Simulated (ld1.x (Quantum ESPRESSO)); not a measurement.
# Transferability test, RRKJ potential for Lr

* Element: Lr
* Generator: ld1.x (Quantum ESPRESSO) 7.5
* Type: norm-conserving RRKJ (Kleinman–Bylander form)
* Functional: PBEsol
* Relativity: scalar-relativistic
* Frozen core: [Xe] 4f14 5d10 6s2
* Valence charge: 23
* Reference configuration: 5f14 6p6 6d0 7s2 7p1
* Partial waves: 7s (bound): rc 3.00 bohr; 6p (bound): rc 2.20 bohr; 6d (bound, empty): rc 2.95 bohr; 5f (bound): rc 1.20 bohr
* Local potential: all-electron potential smoothed inside 2.80 bohr (lloc = -2)
* Core correction: Bessel-smoothed model core, default radius (core density twice the valence density)
* rho0: 0.01

Occupied shells without a wave of their own: 7p. They enter only through the test configuration that unscreens the potential, and ld1.x also counts them in the model core charge.

Energies are relative to the spin-unpolarised reference configuration 5f14 6p6 6d0 7s2 7p1; without spin polarisation the order of configurations can differ from experiment.

ld1.x takes every shell without a wave as core, so the model core holds the 7p electrons as well and exchange and correlation see them twice. This cancels in the reference configuration, but the file is broken for other ones, and its errors say nothing about a proper core correction.

```csv
valence configuration,charge,ΔE all-electron (eV),error AE − PS (meV)
5f14 6p6 6d0 7s2 7p0,+1,3.853,+58
5f14 6p6 6d0 7s1 7p0,+2,18.695,-26
5f14 6p6 6d0 7s0 7p0,+3,40.484,-188
5f14 6p6 6d1 7s1 7p1,0,3.667,-16
5f13 6p6 6d1 7s2 7p1,0,13.425,-259
5f14 6p6 6d0 7s1 7p2,0,4.886,-188
5f14 6p6 6d1 7s1 7p0,+1,7.372,+1.6
```

Levels in the configuration 5f14 6p6 6d1 7s1 7p0:

```json
{"level": "5f", "all-electron (eV)": "-18.546", "pseudo (eV)": "-18.483"}
{"level": "6p", "all-electron (eV)": "-36.686", "pseudo (eV)": "-36.637"}
{"level": "6d", "all-electron (eV)": "-7.383", "pseudo (eV)": "-7.437"}
{"level": "7s", "all-electron (eV)": "-10.988", "pseudo (eV)": "-11.097"}
```

The run behind this needed 2.6 s of wall time on one thread (processor not recorded).
